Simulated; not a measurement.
C3H10SSi (`CCS[SiH2]C`). The species carries charge 0 and has multiplicity 1.

Z-matrix (Å, degrees):
```
C
C 1 1.514
H 1 1.092 2 111.4
H 1 1.091 2 110.9 3 -120.1
H 1 1.094 2 110.3 3 119.9
S 2 1.826 1 114.0 3 63.1
H 2 1.092 1 110.8 3 -179.4
H 2 1.092 1 111.5 3 -60.2
Si 6 2.131 2 100.9 1 -76.6
C 9 1.865 6 107.5 2 -171.4
H 9 1.491 6 108.6 2 -50.3
H 9 1.490 6 111.8 2 67.6
H 10 1.092 9 110.7 6 -60.2
H 10 1.093 9 110.2 6 -179.8
H 10 1.092 9 110.8 6 60.1
```

(1) Give the diagnostics of a CCSD(T)/def2-TZVPP run (frozen core, the Gaussian-basis code of the program). (Best estimate.)

## Answers

(1) The program gave: T1 = 0.0100, largest single amplitude 0.009, largest double 0.016, (T) share of the correlation energy 3.9 %, 8 CCSD cycles. The RHF solution is stable towards an unrestricted one. T1 lies under the customary mark of 0.02 for closed shells.
